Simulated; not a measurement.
Reaction: BNH3Br (SMILES NBBr) → BNH2Br (SMILES [NH]BBr, doublet) + H (doublet) (the H-N bond breaks)
Each species at its own B3LYP-D3(BJ)/def2-TZVP minimum, one conformer.

Quantity: bond dissociation energy (electronic), in kJ/mol. UHF or UKS for unpaired electrons; spin-orbit terms are left out. Correlated methods leave the cores frozen (noble-gas shells, and filled d and f shells in the p block). No relativity. CBS(X,Y): correlation extrapolated as X^-3, Hartree-Fock from the larger set. A bracket is a step between two methods taken in the basis named. For partners of very few electrons the exact lower level stands in for a higher one. The spin-orbit terms left out should be small here, since Br stays bonded and no free Br atom forms.

CCSD(T)/CBS(cc-pVTZ,cc-pVQZ) + [CCSDT(Q) - CCSD(T)]/cc-pVDZ gives 527.7 kJ/mol.

Problem. How far off this value is PBE/def2-TZVPD, in which direction, and how far these levels: r2SCAN/def2-TZVPD, B3LYP/def2-TZVPD, wB97M-V/def2-TZVPD, CCSD(T)/CBS(cc-pVTZ,cc-pVQZ)?

Solution. PBE gives 497.7 kJ/mol, 30.0 kJ/mol below it. Differences of the others: r2SCAN/def2-TZVPD -31.3; B3LYP/def2-TZVPD -22.2; wB97M-V/def2-TZVPD -6.5; CCSD(T)/CBS(cc-pVTZ,cc-pVQZ) 1.2 kJ/mol.
